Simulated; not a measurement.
`BN(B)[SiH2]F`. Total charge 0; spin multiplicity 1.

```csv
atom,x (Å),y (Å),z (Å)
B1,-0.3383,0.1549,1.5445
N2,-0.0322,0.2421,0.1498
B3,-0.1544,1.4829,-0.5517
Si4,0.4193,-1.2029,-0.7247
F5,-0.8993,-1.9113,-1.2765
H6,-0.6602,1.1411,2.1354
H7,-0.2661,-0.9064,2.0951
H8,0.0680,1.5152,-1.7282
H9,-0.4759,2.4641,0.0475
H10,1.2528,-0.8337,-1.8864
H11,1.0863,-2.1460,0.1953
```

List the harmonic frequencies (cm⁻¹, unscaled) at PBE0-D4/def2-TZVP. (An estimate is asked.)

The program gave: 24, 170, 275, 282, 344, 401, 405, 669, 683, 748, 878, 930, 933, 957, 967, 1036, 1045, 1176, 1216, 1316, 1355, 2270, 2280, 2573, 2587, 2670, 2679.

Is this a minimum?

Yes, all 27 modes are real.

Give the ideal-gas thermochemistry at 298.15 K and 1 bar (rigid rotor, harmonic oscillator; point group Cs, symmetry number 1).

Zero-point energy 184.6 kJ/mol; H(298) − E = 205.2 kJ/mol; entropy 344.8 J/(mol·K), of which translation 164.8, rotation 110.1, vibration 69.9; G(298) − E = 102.5 kJ/mol. Modes under 100 cm⁻¹ are hindered rotations or soft bends, so the harmonic entropy is rough.

Wall times of runs on this molecule (11 atoms): PBE0-D4/def2-TZVP relaxation, 45 s; PBE0-D4/def2-TZVP vibrational analysis, 2.1 min. They ran on 4 threads of Arm Neoverse V2. The hosts were shared with other jobs. The program was a development build.
